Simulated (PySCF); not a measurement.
H₃O₄P, charge -1, doublet, geometry from GFN2-xTB (a state made from the parent by changing its charge; the spin is typed, not shown lowest) (in this run its highest filled SCF level lies above zero, so its values depend strongly on the basis, on diffuse functions most of all); SVWN5/6-31G** run with PySCF.

This input is right and runs as meant.

PySCF was given this input:
```python
from pyscf import gto, scf, dft

mol = gto.Mole()
mol.atom = '''
    O     0.65738853    0.78994277    1.57170001
    P     0.05538012   -0.13965985    0.15998664
    O     1.30239840   -0.33548730   -0.63760686
    O    -1.18992861   -1.28382886   -0.80885675
    O    -0.81182172    1.16052664   -0.36088528
    H     1.59934532    0.73366670    1.43279398
    H    -0.64615389   -2.04297136   -1.00115575
    H    -1.44818583    0.75497630   -0.94624700
'''
mol.basis = '6-31g**'
mol.charge = -1
mol.spin = 1
mol.verbose = 4
mol.build()

mf = dft.UKS(mol)
mf.xc = 'lda,vwn'
mf.kernel()
```

It converges to -640.67964 Eh.

Edit:
```diff
 mol.atom = '''
-    O     0.65738853    0.78994277    1.57170001
+O     0,65738853    0.78994277    1.57170001
```

Problem. Predict the outcome of the edited job.

Solution. A coordinate of atom 1 has a decimal comma. PySCF reads the comma as a separator and puts this oxygen at (0, 65738853, 0.78994277) Å, far from the rest of the molecule. On that geometry the run doesn't converge: `SCF not converged.`.

Edit:
```diff
 mol.basis = '6-31g**'
-mol.charge = -1
+mol.charge = 0
 mol.spin = 1
```

Problem. Predict the outcome of the edited job.

Solution. The charge was typed as 0. The program stops before any SCF cycle: `RuntimeError: Electron number 50 and spin 1 are not consistent`.

Edit:
```diff
 mol.atom = '''
+O     0.65738853    0.78994277    1.57170001
```

Problem. What happens when this is run?

Solution. The line of atom 1 was pasted twice. The program stops before any SCF cycle: `RuntimeError: Ill geometry`.

Edit:
```diff
 mol.spin = 1
+mol.unit = 'Bohr'
 mol.build()
```

Problem. Predict the outcome of the edited job.

Solution. unit='Bohr' was typed over coordinates in ångström. The run ends without an error, but with the wrong result: -629.96924 Eh against -640.67964 Eh for the correct input (10.71 Eh). Signs: nuclear repulsion 495.18 Eh in place of 262.04 Eh.
